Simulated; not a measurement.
A nudged elastic band was laid between two geometries of C4H11Al + ClH (18 atoms, charge 0, multiplicity 1).

The calculation used an electronic-structure code, RHF/6-31G*.

```
movable images  : 1
climbing image  : yes
spring          : 5.0 eV/Å²
optimiser       : quadratic models (default)
start path      : through a guess of the saddle point
force threshold : 0.05 eV/Å
iteration limit : 60
end points      : relaxed
```

Image 0:

```xyz
18
Properties=species:S:1:pos:R:3
Al -0.049 0.472 -0.089
H -0.168 0.878 1.454
C 1.731 0.473 -0.966
H 1.822 -0.423 -1.582
H 1.747 1.298 -1.682
C 2.954 0.586 -0.040
H 3.887 0.605 -0.597
H 2.917 1.491 0.561
H 3.010 -0.252 0.650
C -1.727 0.205 -1.113
H -2.372 -0.472 -0.551
H -2.265 1.156 -1.113
C -1.590 -0.298 -2.560
H -2.556 -0.396 -3.050
H -0.990 0.378 -3.163
H -1.110 -1.272 -2.601
Cl 0.173 -2.509 1.141
H 0.058 -2.072 2.326
```

Image 2:

```xyz
18
Properties=species:S:1:pos:R:3
Al 0.240 -0.914 -0.621
H -0.537 1.413 3.007
C 1.893 -0.021 -1.219
H 2.368 -0.682 -1.949
H 1.622 0.870 -1.785
C 2.922 0.343 -0.133
H 3.813 0.790 -0.565
H 2.517 1.059 0.578
H 3.233 -0.530 0.432
C -1.565 -0.699 -1.385
H -1.923 -1.684 -1.685
H -2.237 -0.399 -0.579
C -1.699 0.282 -2.563
H -2.723 0.340 -2.921
H -1.399 1.288 -2.285
H -1.081 -0.015 -3.406
Cl 0.405 -2.302 0.989
H -0.377 0.708 3.113
```

Question: What changes between the two ends?

Answer: Bonds broken: Al1–H2, Cl17–H18. Bonds formed: Al1–Cl17, H2–H18. C4H11Al + ClH becomes C4H10AlCl + H2.

Question: Give the energies along the band, and the barrier.

Answer: It converged. The highest image is number 1 of 0 to 2, 0.68 eV above the first end and 2.26 eV above the last; the last end lies 1.58 eV below the first. Neighbouring images differ by up to 2.3 eV, so the band resolves the path poorly. The order of the stationary point at the top wasn't checked. Another band between the same ends, with other settings, climbed to 0.121 eV only, so this may not be the lowest route. So few images can step over the top or miss a turn of the path. The orbitals stay closed-shell, which can raise the energy where a bond breaks towards radicals; this wasn't checked here.

| image | path coordinate (Å) | energy (eV) | Al1–H2 (Å) | Cl17–H18 (Å) | Al1–Cl17 (Å) |
| --- | --- | --- | --- | --- | --- |
| 0 | 0.00 | 0.00 | 1.60 | 1.27 | 3.23 |
| 1 | 2.05 | 0.68 | 1.70 | 1.47 | 2.55 |
| 2 | 7.35 | -1.58 | 4.38 | 3.77 | 2.13 |

Question: What is the geometry of the highest image?

Answer: 
```xyz
18
Properties=species:S:1:pos:R:3
Al 0.037 0.073 -0.199
H -0.106 0.187 1.489
C 1.838 0.508 -0.870
H 2.070 -0.185 -1.681
H 1.783 1.488 -1.347
C 2.984 0.500 0.154
H 3.934 0.751 -0.309
H 2.812 1.219 0.950
H 3.098 -0.474 0.618
C -1.692 0.220 -1.132
H -2.480 -0.193 -0.505
H -1.930 1.280 -1.235
C -1.743 -0.441 -2.522
H -2.713 -0.308 -2.994
H -0.998 -0.023 -3.193
H -1.560 -1.510 -2.461
Cl 0.148 -2.274 0.796
H -0.010 -0.974 1.464
```

The band took 29 iterations and about 2.6 core-minutes.

The run took 82 s on 2 threads of Arm Neoverse V1 (shared host), peak memory 0.31 GiB.
